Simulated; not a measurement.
IrC6⁻. Charge -1, multiplicity 1. Geometry r2SCAN-D4/def2-SVPD.

```xyz
7

Ir    0.781    0.872    1.422
C    -2.711   -1.338    0.507
C     1.744    0.905   -0.190
C    -1.585   -0.763    0.369
C     0.557    0.060   -0.795
C     1.593    0.389   -1.589
C    -0.379   -0.126    0.275
```

In the def2 sets Ir takes a core potential; there is no spin–orbit coupling. The restricted singlet is unstable towards broken spin symmetry in Hartree–Fock (as tested in another run); at PBE-D4/def2-TZVPD, r2SCAN-D4/def2-TZVPD, r2SCANh-D4/def2-TZVPD, PBE0-D4/def2-TZVPD and others this wasn't settled. Another isomer (singlet) lies 1.71 eV lower at PBE0-D4/def2-TZVPD; other spin states weren't run for this one.

Task: Estimate the orbital energies around the gap (eV) with PBE-D4/def2-TZVPD, r2SCAN-D4/def2-TZVPD, r2SCANh-D4/def2-TZVPD, PBE0-D4/def2-TZVPD, ωB97X-V/def2-TZVPD.

Result: 
```csv
orbital,PBE-D4/def2-TZVPD,r2SCAN-D4/def2-TZVPD,r2SCANh-D4/def2-TZVPD,PBE0-D4/def2-TZVPD,ωB97X-V/def2-TZVPD
HOMO−5,-2.28,-2.40,-2.91,-3.49,-5.99
HOMO−4,-2.18,-2.39,-2.76,-3.24,-5.48
HOMO−3,-2.13,-2.33,-2.76,-3.21,-5.35
HOMO−2,-2.01,-2.26,-2.61,-3.01,-4.94
HOMO−1,-1.66,-1.88,-2.27,-2.69,-4.86
HOMO,-0.53,-0.66,-1.07,-1.57,-3.74
LUMO,-0.11,-0.03,0.26,0.69,2.65
LUMO+1,0.72,0.93,1.20,1.45,2.97
LUMO+2,1.35,1.52,1.84,2.19,3.68
LUMO+3,1.58,1.78,2.04,2.27,3.72
LUMO+4,2.98,3.37,3.51,3.42,4.51
LUMO+5,2.99,3.45,3.53,3.48,4.77
```

Wall-clock times with 7 atoms in the input: PBE-D4/def2-TZVPD single point, 4.4 s; PBE0-D4/def2-TZVPD single point, 5.5 s; r2SCAN-D4/def2-TZVPD single point, 7 s; r2SCANh-D4/def2-TZVPD single point, 8 s; wB97X-V/def2-TZVPD single point, 35 s. They ran on 4 threads of Arm Neoverse V1. The times give a sense of scale, and aren't a controlled comparison. The hosts were shared, so the times are rough. The program was a development build.
